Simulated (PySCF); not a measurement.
Computed with PBE-D3(BJ)/def2-TZVP // B3LYP-D3(BJ)/def2-SVP (PySCF). All species are isolated molecules in the gas phase. 

Reference species: [B(CH3)3(CH3CN)] (neutral, multiplicity 1).

```yaml
S1 oscillator strength: 0.000
LUMO: -1.43 eV
dipole_moment: 6.77 D
```

Changed species: [B(CH3)3(N(CH3)3)] (adduct with N(CH3)3; the reference has adduct with CH3CN).

Q: Give the shifts of the S1 oscillator strength, LUMO and dipole moment.

A: the S1 oscillator strength rises by 0.012, to 0.012; the LUMO goes up by 1.36 eV, to -0.07 eV; the dipole moment decreases by 2.45 D, to 4.32 D.
